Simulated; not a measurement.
All-electron atom: Ba8+ in [Ar] 3d10 4s2 4p5 4d10 5s2 5p1 (not the ground configuration).

Calculated with a radial shooting solver on a logarithmic mesh with Libxc functionals: non-relativistic Kohn-Sham, PBE, spin-polarised, spherical densities, point nucleus; open shells are filled with parallel spins first (spin-orbit coupling, left out, can overturn this in heavy ions); relativity is left out, which matters for an element this heavy.

Energy parts (eV):
part                      energy
total                 -213991.28
kinetic                213924.84
electron-nucleus      -501263.52
Hartree                 78441.00
exchange-correlation    -5093.60

Orbitals (lengths in bohr, moments of r in powers of bohr; <r^-3> diverges for s and p1/2):
[
 {"orbital": "1s up", "occ.": "1", "eigenvalue (eV)": "-35690.44", "<r^2>": "0.0009840", "<1/r>": "55.47", "<r^-3>": "-", "<r^4>": "2.447e-06"},
 {"orbital": "1s down", "occ.": "1", "eigenvalue (eV)": "-35689.97", "<r^2>": "0.0009840", "<1/r>": "55.47", "<r^-3>": "-", "<r^4>": "2.446e-06"},
 {"orbital": "2s up", "occ.": "1", "eigenvalue (eV)": "-5590.199", "<r^2>": "0.01590", "<1/r>": "12.78", "<r^-3>": "-", "<r^4>": "0.0004277"},
 {"orbital": "2s down", "occ.": "1", "eigenvalue (eV)": "-5589.937", "<r^2>": "0.01590", "<1/r>": "12.78", "<r^-3>": "-", "<r^4>": "0.0004277"},
 {"orbital": "2p up", "occ.": "3", "eigenvalue (eV)": "-5282.020", "<r^2>": "0.01190", "<1/r>": "12.79", "<r^-3>": "5839", "<r^4>": "0.0002765"},
 {"orbital": "2p down", "occ.": "3", "eigenvalue (eV)": "-5281.583", "<r^2>": "0.01190", "<1/r>": "12.79", "<r^-3>": "5839", "<r^4>": "0.0002765"},
 {"orbital": "3s up", "occ.": "1", "eigenvalue (eV)": "-1272.466", "<r^2>": "0.1069", "<1/r>": "4.714", "<r^-3>": "-", "<r^4>": "0.01720"},
 {"orbital": "3s down", "occ.": "1", "eigenvalue (eV)": "-1272.060", "<r^2>": "0.1068", "<1/r>": "4.714", "<r^-3>": "-", "<r^4>": "0.01718"},
 {"orbital": "3p up", "occ.": "3", "eigenvalue (eV)": "-1140.615", "<r^2>": "0.1015", "<1/r>": "4.644", "<r^-3>": "1125", "<r^4>": "0.01622"},
 {"orbital": "3p down", "occ.": "3", "eigenvalue (eV)": "-1140.138", "<r^2>": "0.1014", "<1/r>": "4.644", "<r^-3>": "1125", "<r^4>": "0.01620"},
 {"orbital": "3d up", "occ.": "5", "eigenvalue (eV)": "-895.1528", "<r^2>": "0.08384", "<1/r>": "4.521", "<r^-3>": "185.8", "<r^4>": "0.01263"},
 {"orbital": "3d down", "occ.": "5", "eigenvalue (eV)": "-894.6839", "<r^2>": "0.08381", "<1/r>": "4.521", "<r^-3>": "185.8", "<r^4>": "0.01262"},
 {"orbital": "4s up", "occ.": "1", "eigenvalue (eV)": "-338.8288", "<r^2>": "0.5454", "<1/r>": "1.993", "<r^-3>": "-", "<r^4>": "0.4292"},
 {"orbital": "4s down", "occ.": "1", "eigenvalue (eV)": "-337.2331", "<r^2>": "0.5459", "<1/r>": "1.992", "<r^-3>": "-", "<r^4>": "0.4299"},
 {"orbital": "4p up", "occ.": "3", "eigenvalue (eV)": "-290.1873", "<r^2>": "0.5835", "<1/r>": "1.903", "<r^-3>": "242.0", "<r^4>": "0.5034"},
 {"orbital": "4p down", "occ.": "2", "eigenvalue (eV)": "-288.6133", "<r^2>": "0.5841", "<1/r>": "1.902", "<r^-3>": "241.7", "<r^4>": "0.5042"},
 {"orbital": "4d up", "occ.": "5", "eigenvalue (eV)": "-205.1474", "<r^2>": "0.6850", "<1/r>": "1.709", "<r^-3>": "33.37", "<r^4>": "0.7420"},
 {"orbital": "4d down", "occ.": "5", "eigenvalue (eV)": "-203.6437", "<r^2>": "0.6853", "<1/r>": "1.708", "<r^-3>": "33.35", "<r^4>": "0.7421"},
 {"orbital": "5s up", "occ.": "1", "eigenvalue (eV)": "-124.8137", "<r^2>": "2.469", "<1/r>": "0.8924", "<r^-3>": "-", "<r^4>": "8.400"},
 {"orbital": "5s down", "occ.": "1", "eigenvalue (eV)": "-123.1276", "<r^2>": "2.475", "<1/r>": "0.8927", "<r^-3>": "-", "<r^4>": "8.466"},
 {"orbital": "5p up", "occ.": "1", "eigenvalue (eV)": "-108.9382", "<r^2>": "2.820", "<1/r>": "0.8316", "<r^-3>": "53.65", "<r^4>": "11.05"},
 {"orbital": "5p down", "occ.": "0", "eigenvalue (eV)": "-107.2701", "<r^2>": "2.836", "<1/r>": "0.8305", "<r^-3>": "53.64", "<r^4>": "11.20"}
]

The highest occupied level is 5p up at -108.94 eV. Summed over all electrons, <r^2> = 20.39 bohr^2, which gives a Langevin (diamagnetic) susceptibility term of -16.1 x 10^-6 cm^3/mol. The spin density at the nucleus is -0.3131 e/bohr^3 (1s -0.8692, 2s 0.1542, 3s 0.2298, 4s 0.3968, 5s -0.2246). Spin moment in Bohr magnetons: 2. Virial ratio -V/T = 2.00031.

Timing: the calculation behind this needed 0.15 s on one thread (processor not recorded).
